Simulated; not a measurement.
Results of a calculation; reference values are marked as such.
Sm II, configuration [Xe] 4f5.75 6s1.25 (fractional occupations, a model configuration). Level of theory: scalar-relativistic Kohn-Sham, SCAN, spin-unpolarised, spherical densities, finite nucleus; meta-GGA in the generalised Kohn-Sham scheme; Fermi nuclear charge, rms radius 5.0819 fm (a radial shooting solver on a logarithmic mesh with Libxc functionals).

X-ray form factor f0, the Fourier transform of the density (f0(0) = 61):

sin(theta)/lambda (1/angstrom)  f0 (electrons)
0.05                                    59.936
0.1                                     57.317
0.15                                    54.067
0.2                                     50.659
0.25                                    47.279
0.3                                     44.067
0.4                                     38.464
0.5                                     33.938
0.6                                     30.188
0.8                                     24.297
1                                       20.212
1.25                                    16.974
1.5                                     14.752
2                                       11.033

Time and hardware: the run behind this took 0.3 s (wall time) on one thread (processor not recorded).
